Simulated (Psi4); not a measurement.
H2Cl3GaS, singlet, at a GFN2-xTB geometry (such geometries of metal compounds can be far from the true shape).

Here is a job for Psi4.
```
memory 2 GB

molecule mol {
0 1
  Ga    0.301800    0.208339   -0.014696
  Cl    1.490596   -0.922292   -1.321769
  Cl    0.584788   -0.078516    2.061838
  Cl   -0.517869    2.035297   -0.639493
  S    -1.999344   -1.318461   -0.170236
  H    -1.389373   -2.259077    0.553841
  H    -2.454662   -0.690372    0.915720
}

set basis pcseg-1
set reference rks

energy('pbe')
print_variables()
```

### Question
What number of basis functions does PBE/pcseg-1 in Psi4 give?

### Answer
109

### Question
What nuclear repulsion energy does PBE/pcseg-1 give?

### Answer
775.0663 Eh

### Question
What is the computed total energy (PBE/pcseg-1)?

### Answer
-3703.7266 Eh

### Question
Predict the dipole moment from PBE/pcseg-1.

### Answer
3.70 D
